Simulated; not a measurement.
The structure below was handed to an optimiser as a first guess. C2H8F2Si2 (intended: SMILES C[Si](C)(F)[SiH2]F), positions of C1 and F4 exchanged.

```xyz
14

C      0.2136     0.1873    -2.2038
Si    -0.0475     0.0478    -0.5440
C     -0.8873    -1.5784    -0.1787
F     -1.1291     1.4531     0.0379
Si     1.9089     0.1273     0.5277
F      2.8853    -1.1445     0.0063
H     -0.6278     2.4189    -0.1779
H     -2.1024     1.4144    -0.4927
H     -1.2992     1.3605     1.1303
H     -0.2425    -2.4127    -0.5234
H     -1.0572    -1.6692     0.9138
H     -1.8606    -1.6190    -0.7094
H      2.5712     1.4080     0.2398
H      1.6745     0.0066     1.9741
```
Charge 0, spin multiplicity 1.

Method: PBE/def2-TZVP, restricted as run.

After 94 energy evaluations the energy has fallen by 313.4 kcal/mol and it ends as a complex of C2H5FSi2 + FH + H2 (closest contact C1···H8 1.9 Å). Against the start: No longer counted as bonds: Si2–F4 (1.87 → 3.14 Å), Si2–Si5 (2.23 → 3.35 Å). Newly counted as bonds: C1–Si5 (3.22 → 1.82 Å), F4–H8 (1.11 → 0.97 Å), H7–H9 (1.81 → 0.75 Å). The end point (C1): minimum of the loosely bound pieces.

Final geometry:
```xyz
14

C      1.1184    -0.1068    -0.4157
Si    -0.0967    -1.0305     0.2214
C     -1.8350    -1.6290    -0.1360
F     -0.9317     1.8703    -0.6503
Si     2.8578     0.4235    -0.3710
F      3.8657    -0.7724    -0.8031
H     -2.1468     1.5169     1.5602
H     -0.1661     1.2846    -0.5538
H     -2.4800     1.2344     2.1750
H     -1.7970    -2.4336    -0.8826
H     -2.3269    -1.9870     0.7756
H     -2.3768    -0.7625    -0.5421
H      3.0327     1.5238    -1.3664
H      3.2823     0.8685     0.9889
```

Another start of this set ends 131.8 kcal/mol lower at this level (the intended structure, SMILES C[Si](C)(F)[SiH2]F; C1). Distances between the pieces and their soft modes are only loosely converged. Bonds are judged by distance (1.2 times the sum of covalent radii, 1.32 for bridging hydrogen, 1.5 where pieces are held stiffly; atoms across a flat four-ring of two O, N, S or halogen bridges, and doubly bridged s-block atoms, are not joined).
